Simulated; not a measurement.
Trial structure: [SiHCl3]+ (intended: bonds Si1–Cl2, Si1–Cl3, Si1–Cl4, Si1–H5), positions of Si1 and Cl4 exchanged.

```xyz
5

Si     1.8236    -0.3490    -0.6786
Cl    -1.2848    -1.4049    -0.5322
Cl    -0.6381     1.8159    -0.4508
Cl     0.0064    -0.0040     0.1076
H      0.0929    -0.0580     1.5540
```
Charge +1, spin multiplicity 2.

Calculation: PBE0/def2-TZVP, unrestricted.

After 42 energy evaluations the energy has fallen by 1043.7 kJ/mol and it rearranges. Against the start: No longer counted as bonds: Cl2–Cl4 (2.01 → 3.33 Å), Cl3–Cl4 (2.01 → 3.46 Å). Newly counted as bonds: Si1–Cl2 (3.29 → 1.99 Å), Si1–Cl3 (3.29 → 1.99 Å). The end point (C1): minimum.

Final geometry:
Bonds (Å): Si1–Cl2 1.988, Si1–Cl3 1.991, Si1–Cl4 2.381, Cl4–H5 1.297; angles (°): Cl2–Si1–Cl3 117.6, Cl2–Si1–Cl4 99.0, Cl3–Si1–Cl4 104.1, Si1–Cl4–H5 98.8.

The intended structure (bonds Si1–Cl2, Si1–Cl3, Si1–Cl4, Si1–H5) lies 26.19 kJ/mol higher at this level. At the end point <S²> = 0.75. Bonds are judged by distance (1.2 times the sum of covalent radii, 1.32 for bridging hydrogen, 1.5 where pieces are held stiffly; atoms across a flat four-ring of two O, N, S or halogen bridges, and doubly bridged s-block atoms, are not joined).
